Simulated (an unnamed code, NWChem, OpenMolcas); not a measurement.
## Worked example: C2H3ClO + CuSH → C2H4OS + CuCl

Gas-phase species: C2H3ClO (acetyl chloride) `CC(=O)Cl`, singlet; CuSH `[SH][Cu]`, singlet; C2H4OS (thioacetic acid) `CC(=O)S`, singlet; CuCl (cuprous chloride), singlet. The partners trade Cl for SH: C–Cl and Cu–SH bonds give way to C–SH and Cu–Cl.

Shapes, held fixed at every level: PBE0-D4/def2-TZVP. Flexible molecules stand in one conformer, not always the lowest. Programs: unnamed code, NWChem 7.3.0, OpenMolcas 26.06. Electronic energies: no zero-point or thermal term.

At PBE0/def2-SVP; 1 Eh = 2625.50 kJ/mol:

```
species   energy (Eh)
C2H3ClO   -612.866215
   CuSH  -2038.572912
 C2H4OS   -551.487002
   CuCl  -2099.966517
```

Problem. Work out ΔE of the reaction at this level.

Solution. 
1. Products less reactants: (-551.487002) + (-2099.966517) − [(-612.866215) + (-2038.572912)] = -0.014392 Eh = -37.8 kJ/mol.

Other levels give -112.4 (HF/STO-3G) to -36.9 kJ/mol (B3LYP/6-31G* (Cartesian functions)). No measured value is set beside it here. Relativity is left out for Cu.

The unnamed code was a development build.
